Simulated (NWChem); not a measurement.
|  | SMILES | formula | geometry optimised at |
|---|---|---|---|
| A | O[SiH](C=O)O | CH4O3Si | PBE0/def2-SVP |
| B | F[SiH2]O[SiH2]Cl | Si2H4OClF | PBE0/def2-SVP |
| C | O1[SiH](OC1)O | CH4O3Si | PBE0/def2-SVP |
| D | O=C(O)[SiH2]O | CH4O3Si | PBE0/def2-SVP |

Question: Rank by dipole moment, lowest first, as NWChem gives it at CAM-B3LYP/def2-TZVP. Flexible species stand in one conformer each, which need not be the lowest.

Answer: C (0.98 D), B (1.59 D), D (1.89 D), A (2.33 D)
